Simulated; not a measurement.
Reactions of CH3GaO (`O=[CH][GaH2]`).

Gas-phase electronic energies from the program, PBE0-D4/def2-TZVP geometries. CCSD(T)/CBS is the MP2 limit (def2-TZVPP, def2-QZVPP) plus CCSD(T) − MP2 in def2-TZVPP, frozen cores. This one scheme is used for every species. Functionals use def2-TZVPP. For Ga outer-core shells are correlated without core-valence functions, which leaves a few kJ/mol of doubt a bond. Scalar relativity is left out up to krypton. Each species was taken in one conformer, which may not be the lowest. Close contacts that the SMILES don't draw, and that count in the energies: Ga···N 2.25 Å in `F[SiH2]/N=[CH]/[GaH2]`; O···Ga 2.13 Å in `B[CH]([GaH2])CO`.

```csv
reaction,ωB97M-V (kcal/mol),HF/CBS(def2) (kcal/mol),CCSD(T)/CBS(def2) (kcal/mol)
`O=[CH][GaH2]` + NH₃ → `[NH2][GaH2]` + `C=O`,-18.1,-20.5,-19.2
`O=[CH][GaH2]` + `C=N[SiH2]F` → `F[SiH2]/N=[CH]/[GaH2]` + `C=O`,-2.1,-0.5,-3.4
`O=[CH][GaH2]` + `BCCO` → `B[CH]([GaH2])CO` + `C=O`,-23.2,-16.0,-24.6
`O=[CH][GaH2]` + `CCN` → `CC[NH][GaH2]` + `C=O`,-18.7,-19.2,-20.6
`O=[CH][GaH2]` + `O[SiH2][SiH3]` → `O=CO[SiH2][SiH3]` + `[GaH3]`,-15.9,-16.7,-13.2
`O=[CH][GaH2]` + `[CH]1=[N][AlH]1` → `O=C[C]1=[N][AlH]1` + `[GaH3]`,-7.8,-10.4,-6.8
`O=[CH][GaH2]` + H–F → `[F][GaH2]` + `C=O`,-30.1,-35.8,-28.4
```

Largest T1 diagnostic: 0.019, for `[CH]1=[N][AlH]1`.

Wall times of runs on species here: PBE0-D4/def2-TZVP vibrational analysis (15 runs), 1.2 s to 5.7 min each. They ran on 2 to 4 threads of various AMD EPYC, Arm Neoverse and Intel Xeon processors (where recorded). Some shared hosts; development build.
